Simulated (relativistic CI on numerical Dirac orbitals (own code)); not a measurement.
**Electric-dipole transitions in Lv114+**

Computed by Dirac-Coulomb-Breit CI, separate exchange-only KLI orbitals for each configuration, model QED (radiative potential, 1s self-energy scaled to tabulated hydrogen-like ionisation energies up to Z = 110 and extrapolated), unscaled Slater integrals (own radial code, finite nucleus).

Configurations in the expansion: 1s², 1s2s, 1s2p, 1s3s, 1s3p, 1s3d, 1s4s, 1s4p, 1s4d, 1s4f, 1s5s, 1s5p, 1s5d, 1s5f, 1s5g, 1s6s, 1s6p, 1s6d, 2s². Levels of other configurations are missing.

```csv
λ vac (nm),Lower,Upper,A (s⁻¹),gf,Branching (%)
0.03036,1s2p ³P°1 [2],1s3d ³D2 [12],1.22e+16,8.46e-01,79.9
0.04632,1s2p ³P°2 [6],1s3d ³D3 [16],1.09e+16,2.46e+00,97.0
0.04644,1s2p ¹P°1 [7],1s3d ¹D2 [17],9.83e+15,1.59e+00,81.9
0.08357,1s2s ³S1 [3],1s2p ³P°2 [6],1.55e+15,8.10e-01,50.8
0.12718,1s3p ³P°2 [13],1s4d ³D3 [27],1.19e+15,2.02e+00,24.1
0.12719,1s3d ³D2 [12],1s4f ³F°3 [26],2.45e+15,4.16e+00,88.6
0.12736,1s3d ³D1 [14],1s4f ³F°2 [28],2.20e+15,2.68e+00,79.8
0.13733,1s3d ³D3 [16],1s4f ³F°4 [30],2.39e+15,6.08e+00,94.5
0.13743,1s3d ¹D2 [17],1s4f ¹F°3 [31],2.27e+15,4.51e+00,90.0
0.27314,1s4d ³D2 [23],1s5f ³F°3 [40],4.30e+14,3.37e+00,29.3
0.27832,1s3p ³P°1 [8],1s3d ³D2 [12],1.93e+14,1.12e+00,1.3
0.28153,1s3s ³S1 [9],1s3p ³P°2 [13],2.55e+14,1.51e+00,10.7
0.29193,1s4f ³F°3 [26],1s5g ³G4 [44],7.45e+14,8.56e+00,93.1
0.29197,1s4d ³D3 [27],1s5f ³F°4 [45],4.51e+14,5.19e+00,33.8
0.29206,1s4f ³F°2 [28],1s5g ³G3 [46],7.09e+14,6.35e+00,88.6
0.29217,1s4d ¹D2 [29],1s5f ¹F°3 [47],4.30e+14,3.85e+00,32.2
0.30064,1s4f ³F°4 [30],1s5g ³G5 [48],7.41e+14,1.10e+01,96.4
0.30073,1s4f ¹F°3 [31],1s5g ¹G4 [49],7.21e+14,8.79e+00,93.7
0.67714,1s4p ³P°1 [18],1s4d ³D2 [23],5.70e+13,1.96e+00,0.8
0.68544,1s4s ³S1 [19],1s4p ³P°2 [22],6.11e+13,2.15e+00,4.2
```

Terms are leading LS components. Brackets give the number of a level in order of energy, since labels repeat. The list gives strong lines, with weight on those to low levels, without lines whose two gauges differ by over a factor of 2.5, among the lowest 59 of 60 levels, so that lines to higher ones, which can be the strongest, are missing. Levels whose partners in the same complex of configurations lie outside the list can be far off, and so can their lines. Rates are taken at the computed energies, electric ones in the length gauge.

At this charge energies of transitions that change n are usually good to better than 1 %, and those within a shell (Δn = 0) to a few per cent.

LS names give the leading component of a level, which can be under half, so a name can repeat, a term be missing and a line seem to break the LS rules.

Timing: a run of the calculation behind this needed 2 s of wall time on one thread (processor not recorded).
